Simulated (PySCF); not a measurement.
Spinor energies of Lr⁵⁷⁺ (lawrencium, charge +57)

Start: [Kr] 4d10. Calculated with PySCF 2.14 in an even-tempered Gaussian basis (16 s from 9.6 bohr⁻², ratio 2.8; 14 p from 12 bohr⁻², ratio 2.8; 9 d from 12 bohr⁻², ratio 2.8; 3 f from 54 bohr⁻², ratio 3): generalised Hartree-Fock with the X2C-1e Hamiltonian and a Gaussian nucleus; one run each with spin-orbit coupling (SO) switched off, then screened by Boettger's factors.

```tsv
spinor shell	electrons	ε, spin-free (eV)	ε, screened SO (eV)	weight of nominal j (screened SO)	rms radius, screened SO (bohr)
1s1/2	2	-157091.5	-156925.7	1.000	0.0127
2s1/2	2	-33365.1	-33312.8	1.000	0.0517
2p1/2	2	-27171.4	-32333.1	1.000	0.0428
2p3/2	4	-27171.4	-25518.7	1.000	0.0539
3s1/2	2	-11006.1	-10989.6	1.000	0.132
3p1/2	2	-9298.3	-10545.2	1.000	0.124
3p3/2	4	-9298.3	-8882.0	1.000	0.145
3d3/2	4	-8039.6	-8223.7	1.000	0.125
3d5/2	6	-8039.6	-7909.3	1.000	0.130
4s1/2	2	-4892.8	-4887.3	1.000	0.273
4p1/2	2	-4277.4	-4687.1	1.000	0.268
4p3/2	4	-4277.4	-4137.8	1.000	0.308
4d3/2	4	-3783.6	-3843.8	1.000	0.289
4d5/2	6	-3783.6	-3740.9	1.000	0.299
```

```tsv
quantity	spin-free	screened SO
E (hartree)	-35064.13399	-35256.08974
M_J	0	0
⟨J²⟩	0.000	0.000
⟨L²⟩	0.000	0.412
⟨S²⟩	0.000	0.412
```

Breit and QED terms are absent; they matter most for the inner s and p1/2 levels.

Densities and radii are taken from the X2C orbitals without a picture-change correction, which distorts them close to the nucleus.

Without spin-orbit coupling the j labels of p, d and f shells carry no meaning; the spin-free column gives the mean over the occupied spinors of each nl shell.
